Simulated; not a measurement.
Molecular dynamics of B9SeN9

Input file:

```yaml
crystal:
  lattice:
    - [7.53, 0.0, 0.0]
    - [-3.765, 6.521171, 0.0]
    - [0.0, 0.0, 11.0]
  atoms:
    - { symbol: B, position: [0.01434619, 0.00287463, 0.09598228] }
    - { symbol: "N", position: [0.23421097, 0.11726036, 0.08497208] }
    - { symbol: B, position: [0.01435806, 0.34545846, 0.09597648] }
    - { symbol: "N", position: [0.23420238, 0.45093155, 0.08495829] }
    - { symbol: B, position: [0.01144706, 0.67272468, 0.08448594] }
    - { symbol: "N", position: [0.23352181, 0.78374475, 0.08549644] }
    - { symbol: B, position: [0.34452797, 0.00579972, 0.08428005] }
    - { symbol: "N", position: [0.56629534, 0.11726407, 0.08501953] }
    - { symbol: B, position: [0.34496169, 0.33946146, 0.08415723] }
    - { symbol: "N", position: [0.56685843, 0.45042364, 0.08157484] }
    - { symbol: B, position: [0.34454048, 0.67272418, 0.08427352] }
    - { symbol: "N", position: [0.56628685, 0.7830007, 0.085021] }
    - { symbol: B, position: [0.67182235, 0.00289598, 0.0959484] }
    - { symbol: "N", position: [0.90018422, 0.11708884, 0.10499663] }
    - { symbol: B, position: [0.67779346, 0.33941919, 0.08431622] }
    - { symbol: "N", position: [0.90001191, 0.45094856, 0.0849751] }
    - { symbol: B, position: [0.67783256, 0.67238545, 0.08430787] }
    - { symbol: "N", position: [0.90001011, 0.78302502, 0.084981] }
    - { symbol: Se, position: [-0.09909944, 0.11760256, 0.29245911] }
basis:
  ecutwfc: 420.0
kpoints:
  mp_grid: { grid: [2, 2, 1] }
hamiltonian:
  xc: pbe
scf:
  occupations: { method: fermi_dirac, width: 0.02 }
  lower_state_search: "off"
md:
  timestep: 1.5
  n_steps: 80
  ensemble: nvt_langevin
  temperature: 900.0
  initial_velocities: maxwell_boltzmann
  seed: 527429
  friction: 0.01
```

Command:

```bash
$ dft run input.yaml --threads 1 --pin off --max-ram 3072MiB --backend cpu --events-out ev --progress --plain --runs-dir out
```

It starts from a relaxed structure.

Output, in part (step lines):

```
md step     0: t =     0.00 fs  T =   852.6 K  F+E_penalty+E_count = -10348.66910588 eV  E_kin = 2.094012 eV  (9 SCF iters)
md step     1: t =     1.50 fs  T =   788.4 K  F+E_penalty+E_count = -10348.51996970 eV  E_kin = 1.936373 eV  (8 SCF iters)
md step     2: t =     3.00 fs  T =   639.8 K  F+E_penalty+E_count = -10348.14934596 eV  E_kin = 1.571301 eV  (8 SCF iters)
md step     3: t =     4.50 fs  T =   448.4 K  F+E_penalty+E_count = -10347.73746206 eV  E_kin = 1.101313 eV  (8 SCF iters)
md step     4: t =     6.00 fs  T =   394.2 K  F+E_penalty+E_count = -10347.41886830 eV  E_kin = 0.968087 eV  (8 SCF iters)
md step     5: t =     7.50 fs  T =   347.0 K  F+E_penalty+E_count = -10347.26061206 eV  E_kin = 0.852131 eV  (6 SCF iters)
md step     6: t =     9.00 fs  T =   352.9 K  F+E_penalty+E_count = -10347.25240044 eV  E_kin = 0.866626 eV  (6 SCF iters)
md step     7: t =    10.50 fs  T =   360.5 K  F+E_penalty+E_count = -10347.30371118 eV  E_kin = 0.885251 eV  (6 SCF iters)
[... lines left out ...]
md step    79: t =   118.50 fs  T =   562.4 K  F+E_penalty+E_count = -10346.51991203 eV  E_kin = 1.381134 eV  (6 SCF iters)
md step    80: t =   120.00 fs  T =   487.1 K  F+E_penalty+E_count = -10346.37022088 eV  E_kin = 1.196302 eV  (8 SCF iters)
```

The steps, from the saved trajectory:

```csv
time (fs),T (K),potential energy less start (eV)
0.0,853,0.000
3.0,640,0.520
6.0,394,1.250
9.0,353,1.417
12.0,406,1.299
15.0,521,1.159
18.0,488,1.192
21.0,458,1.304
24.0,592,1.207
27.0,590,1.212
30.0,538,1.392
33.0,523,1.432
36.0,646,1.322
39.0,801,1.055
42.0,787,1.176
45.0,553,1.850
48.0,438,2.119
51.0,552,1.787
54.0,654,1.467
57.0,778,1.315
60.0,667,1.377
63.0,594,1.522
66.0,621,1.426
69.0,672,1.180
72.0,711,1.047
75.0,698,1.209
78.0,744,1.522
81.0,547,1.780
84.0,510,1.884
87.0,541,1.846
90.0,603,1.688
93.0,755,1.561
96.0,737,1.448
99.0,730,1.437
102.0,645,1.743
105.0,630,1.905
108.0,808,1.615
111.0,870,1.341
114.0,811,1.528
117.0,632,1.958
120.0,487,2.299
```

The run went to its last step. The mean temperature of the second half is 26 % below the set value. A run of 0.12 ps of so small a system gives no equilibrium averages. Limits of this set-up: slab without dipole correction.

Mean squared displacements from the first frame to the last, about the centre of mass: B 0.02 Å², N 0.03 Å², Se 0.04 Å².

Last frame:

```xyz
19
Lattice="7.5300 0.0000 0.0000 -3.7650 6.5212 0.0000 0.0000 0.0000 11.0000" Properties=species:S:1:pos:R:3
B 0.233 0.135 1.028
N 1.512 0.840 0.620
B -1.015 2.422 1.187
N 0.232 3.018 0.903
B -2.233 4.527 0.915
N -0.917 5.267 0.747
B 2.760 0.175 0.763
N 4.083 0.865 0.875
B 1.392 2.244 0.833
N 2.724 2.874 0.923
B 0.364 4.460 0.871
N 1.554 5.298 0.804
B 5.341 0.237 1.063
N 6.640 0.968 1.284
B 4.001 2.274 0.931
N 5.258 3.020 1.042
B 2.729 4.385 0.870
N 3.985 5.124 0.844
Se -1.147 0.692 3.329
```

Run time: 8.8 min on 1 thread of Arm Neoverse V1, on a shared host, peak memory 0.74 GiB.
